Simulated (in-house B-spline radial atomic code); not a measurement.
Successive ionisation energies of flerovium; each step leads to the configuration of the next row (after the last: [Ar] 3d9). NIST's values go from ground level to ground level; the uncertainty of those that are theory runs from under 0.1 % in few-electron ions to several per cent in heavy many-electron ones. Computed with a B-spline radial code for spherical atoms: non-relativistic Hartree-Fock, average of the configuration, point nuclei.

For ions that NIST doesn't list, the configuration is carried over from the isoelectronic series.

This level leaves out relativity, spin-orbit splitting included, which matters for heavy ions.

| ion | configuration | ionisation energy (eV) | highest orbital | largest mean radius (bohr) |
| --- | --- | --- | --- | --- |
| Fl68+ | [Kr] 4d10 | 5123.5 | 4d | 0.25731 |
| Fl69+ | [Kr] 4d9 | 5219.2 | 4d | 0.25654 |
| Fl70+ | [Kr] 4d8 | ? | ? | ? |
| Fl71+ | [Kr] 4d7 | 5412.3 | 4d | 0.25503 |
| Fl72+ | [Kr] 4d6 | 5509.8 | 4d | 0.25428 |
| Fl73+ | [Kr] 4d5 | 5607.9 | 4d | 0.25353 |
| Fl74+ | [Kr] 4d4 | 5706.5 | 4d | 0.25278 |
| Fl75+ | [Kr] 4d3 | ? | ? | ? |
| Fl76+ | [Kr] 4d2 | 5905.5 | 4d | 0.25131 |
| Fl77+ | [Kr] 4d1 | 6005.9 | 4d | 0.25057 |
| Fl78+ | [Ar] 3d10 4s2 4p6 | 6385.2 | 4p | 0.24984 |
| Fl79+ | [Ar] 3d10 4s2 4p5 | 6479.7 | 4p | 0.24923 |
| Fl80+ | [Ar] 3d10 4s2 4p4 | 6574.5 | 4p | 0.24863 |
| Fl81+ | [Ar] 3d10 4s2 4p3 | 6669.8 | 4p | 0.24802 |
| Fl82+ | [Ar] 3d10 4s2 4p2 | 6765.5 | 4p | 0.24742 |
| Fl83+ | [Ar] 3d10 4s2 4p1 | 6861.7 | 4p | 0.24682 |
| Fl84+ | [Ar] 3d10 4s2 | ? | ? | ? |
| Fl85+ | [Ar] 3d10 4s1 | 7195.3 | 4s | 0.24549 |
| Fl86+ | [Ar] 3d10 | 12851.9 | 3d | 0.1309 |

Task: Fill in the row of Fl70+.

Result: ionisation energy (eV): 5315.5; highest orbital: 4d; largest mean radius (bohr): 0.25578.

Task: Fill in the row of Fl75+.

Result: ionisation energy (eV): 5805.7; highest orbital: 4d; largest mean radius (bohr): 0.25204.

Task: Fill in the row of Fl84+.

Result: ionisation energy (eV): 7096.6; highest orbital: 4s; largest mean radius (bohr): 0.24623.

Task: Where is the largest jump?

Result: From Fl85+ to Fl86+, by a factor of 1.79 (7195.3 to 12852 eV); the highest orbital goes from 4s to 3d.

Run times: 20 timed runs behind this took 0.03 to 0.13 s of wall time each (median 0.05 s), on one thread (processor not recorded).
